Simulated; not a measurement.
Species: Ru3+. Configuration: [Kr] 4d5. Method: scalar-relativistic Kohn-Sham, Wu-Cohen GGA, spin-polarised, spherical densities, point nucleus; open shells are filled with parallel spins first (spin-orbit coupling, left out, can overturn this in heavy ions); computed with a radial shooting solver on a logarithmic mesh with Libxc functionals.

Local quantities along the radius. ELF = 1/(1 + alpha^2) is the electron localisation function; alpha = (tau - tau_W)/tau_unif compares the Pauli kinetic energy density with that of the uniform gas (summed over spins); 4 pi r^2 rho is in e/bohr; r v_xc is r times the local exchange-correlation potential of spin up (hartree bohr). tau is taken from the large components.

r (bohr),ELF,alpha,4 pi r^2 rho,r v_xc
0.00175,1.000,0.02215,2.650,-0.1062
0.002005,1.000,0.02245,3.352,-0.1148
0.002315,0.999,0.02294,4.284,-0.1252
0.002653,0.999,0.02360,5.380,-0.1364
0.003064,0.999,0.02454,6.816,-0.1497
0.00351,0.999,0.02570,8.478,-0.1640
0.004054,0.999,0.02727,10.61,-0.1808
0.004644,0.999,0.02918,13.04,-0.1984
0.005363,0.999,0.03177,16.07,-0.2189
0.006145,0.999,0.03492,19.41,-0.2401
0.007097,0.998,0.03924,23.45,-0.2644
0.008196,0.998,0.04496,27.97,-0.2904
0.00939,0.997,0.05218,32.60,-0.3163
0.01084,0.996,0.06257,37.71,-0.3449
0.01242,0.994,0.07619,42.53,-0.3724
0.01435,0.991,0.09672,47.30,-0.4015
0.01644,0.985,0.1250,51.16,-0.4282
0.01898,0.972,0.1698,54.17,-0.4549
0.02175,0.948,0.2347,55.70,-0.4776
0.02512,0.896,0.3414,55.77,-0.4985
0.02878,0.802,0.4970,54.47,-0.5151
0.03324,0.646,0.7402,52.08,-0.5297
0.03808,0.481,1.040,49.62,-0.5420
0.04397,0.354,1.352,47.85,-0.5551
0.05079,0.310,1.493,48.03,-0.5716
0.05818,0.346,1.376,50.59,-0.6031
0.0672,0.458,1.089,55.70,-0.6649
0.07698,0.595,0.8248,61.72,-0.7362
0.08891,0.711,0.6382,67.33,-0.8051
0.1019,0.763,0.5576,69.81,-0.8534
0.1176,0.754,0.5719,67.96,-0.8823
0.1348,0.670,0.7022,62.17,-0.8891
0.1557,0.496,1.009,53.94,-0.8812
0.1783,0.338,1.399,47.41,-0.8697
0.2059,0.294,1.550,44.75,-0.8787
0.2378,0.397,1.234,47.10,-0.9646
0.2725,0.575,0.8596,51.60,-1.072
0.3147,0.720,0.6233,54.45,-1.161
0.3605,0.774,0.5398,52.06,-1.194
0.4164,0.753,0.5727,43.60,-1.169
0.477,0.631,0.7654,32.60,-1.099
0.5509,0.371,1.301,21.94,-1.004
0.6312,0.200,1.998,15.67,-0.9233
0.729,0.237,1.792,13.44,-0.9342
0.8351,0.485,1.030,13.71,-1.077
0.9645,0.723,0.6195,14.01,-1.179
1.105,0.786,0.5214,12.95,-1.224
1.276,0.763,0.5576,10.41,-1.211
1.474,0.677,0.6903,7.292,-1.148
1.689,0.546,0.9121,4.637,-1.054
1.95,0.375,1.290,2.562,-0.9286
2.234,0.223,1.868,1.315,-0.7818
2.58,0.104,2.936,0.5731,-0.5724
2.956,0.041,4.847,0.2299,-0.4690
3.414,0.012,9.155,0.07439,-0.4644
3.911,0.003,19.14,0.02102,-0.3774
4.517,0.000,50.08,0.004241,-0.2483
5.175,0.000,151.4,0.0006997,-0.1462

On this mesh the ELF has minima near r = 0.051, 0.21, 0.63 bohr, which separate the shells, and maxima near 0.10 (0.76), 0.36 (0.77), 1.1 (0.79).

Cost: the calculation behind this took 0.29 s of wall time on one thread of Arm Neoverse N1. The host was shared with other jobs.
